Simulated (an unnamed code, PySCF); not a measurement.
Gas-phase reaction R1 → P1, each structure at its B3LYP-D3(BJ)/def2-TZVP stationary point, reached from a drawn start; harmonic modes at that level show minima.
P1, C6H4O2 (SMILES O=C1C=CC=CC1=O) (charge 0, multiplicity 1, Z-matrix in Å and degrees):
```
C
C 1 1.3420
H 2 1.0822 1 122.52
H 1 1.0833 2 120.04 3 0.00
C 1 1.4586 4 117.55 2 -180.00
C 5 1.3420 1 122.40 4 180.00
H 6 1.0822 5 122.52 1 180.00
H 5 1.0833 6 120.04 7 0.00
C 2 1.4695 3 116.89 1 -180.00
O 9 1.2089 2 122.97 3 0.00
C 6 1.4695 7 116.89 5 -180.00
O 11 1.2089 6 122.97 7 0.00
```
R1, C6H4O2 (SMILES O=C1C=CC(=O)C=C1) (charge 0, multiplicity 1):
| atom | x (Å) | y (Å) | z (Å) |
|---|---|---|---|
| O | 2.6039 | 0.5186 | -0.0377 |
| C | 1.4099 | 0.2808 | -0.0204 |
| C | 0.4086 | 1.3702 | 0.0413 |
| C | -0.9010 | 1.1094 | 0.0603 |
| C | -1.4099 | -0.2808 | 0.0204 |
| O | -2.6039 | -0.5186 | 0.0377 |
| C | -0.4086 | -1.3702 | -0.0413 |
| C | 0.9010 | -1.1094 | -0.0603 |
| H | 0.8059 | 2.3770 | 0.0695 |
| H | -1.6527 | 1.8873 | 0.1051 |
| H | -0.8059 | -2.3770 | -0.0695 |
| H | 1.6527 | -1.8873 | -0.1051 |

P less R. No zero-point or thermal terms.

Correlated levels freeze the cores. CBS(a, b) extrapolates the correlation energy as X⁻³ and adds the Hartree–Fock energy of set b.

Programs: the unnamed code with Gaussian orbitals; PySCF for the D3/D4 terms. No computed number here is a measurement.

Q: Give the reaction energy at the level MP2/CBS(cc-pVTZ, cc-pVQZ) + ΔCCSD(T)/cc-pVTZ.

A: 342 meV

Q: Predict the reaction energy from MP2/cc-pVDZ.

A: 295 meV

Q: Estimate the reaction energy that PBE-D4/def2-TZVPP returns for this input.

A: 313 meV
